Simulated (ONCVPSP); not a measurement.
**Logarithmic derivatives: samarium, ONCV**

samarium, optimised norm-conserving Vanderbilt (ONCV), made with ONCVPSP 4.0.1 (PBEsol, scalar-relativistic). Core [Kr] 4d10, reference 4f6 5s2 5p6 6s1 6p1. Waves: 5s+6s: rc 2.25 bohr, ncon 4, nbas 7, qcut 5.8 1/bohr, 2 projectors; 5p+6p: rc 2.20 bohr, ncon 5, nbas 10, qcut 5.2 1/bohr, 2 projectors; d scattering state at 0.43 Ha: rc 1.95 bohr, ncon 4, nbas 7, qcut 5.8 1/bohr, 2 projectors, debl 3.7 Ha; 4f: rc 1.25 bohr, ncon 4, nbas 9, qcut 11.8 1/bohr, 2 projectors, debl 1.7 Ha. Local part: polynomial inside 1.10 bohr (lpopt 5, dvloc0 -1 Ha). Core correction: polynomial model core, fcfact 0.15.

In the d channel the program set the typed energies aside and used 0.050, 3.750 Ha.

The phase is arctan(r·R′/R) of the radial function R(r), unwrapped; energies in Ha, scanned from -3 to 5 Ha. A pole is an energy at which the radial function vanishes at the test radius. The pseudo phase is shifted by a multiple of π to meet the all-electron one at the reference energy, and phase errors are pseudo minus all-electron; the curves can meet again beyond the range given. Levels narrower than the energy grid can be missing from the lists of poles.

Q: For each channel, where are the poles, and over which energies does the pseudopotential scatter like the atom?

A:

```tsv
channel	radius (bohr)	reference energy (Ha)	poles, all-electron	poles, pseudo	unbroken range about the reference energy with phases within 0.05 rad	phase error 1 Ha above the reference energy (rad)
s	2.29	-0.16	-1.41, 3.58	-1.41, 3.52	the whole range	-0.001
p	2.24	-0.07	-0.39, 4.95	-0.39, 2.31	below 1.5	-0.002
d	1.98	0.05	1.84	1.84	the whole range	-0.001
f	1.27	-0.14	0.82	0.82	the whole range	+0.000
```

Note: ghosts flagged at negative energy: s at -128.6 eV; GHOST(+) flagged for p at 62.6 eV. A true bound ghost makes a file unfit for plane-wave use.

Phases in the p channel:

```tsv
E (Ha)	all-electron	pseudo
-2.98	1.284	1.284
-2.54	1.228	1.227
-2.10	1.119	1.119
-1.66	0.817	0.816
-1.22	-0.522	-0.522
-0.78	-1.370	-1.370
-0.34	-1.587	-1.587
0.10	-1.708	-1.708
0.54	-1.830	-1.830
0.98	-2.025	-2.027
1.42	-2.530	-2.560
1.86	-3.684	-3.811
2.30	-4.255	-4.642
2.74	-4.453	-7.520
3.18	-4.550	-7.662
3.62	-4.609	-7.731
4.06	-4.650	-7.777
4.50	-4.683	-7.811
4.94	-4.712	-7.840
```

Timing: the ONCVPSP run behind this took 8.3 s (wall time) on one thread (processor not recorded).
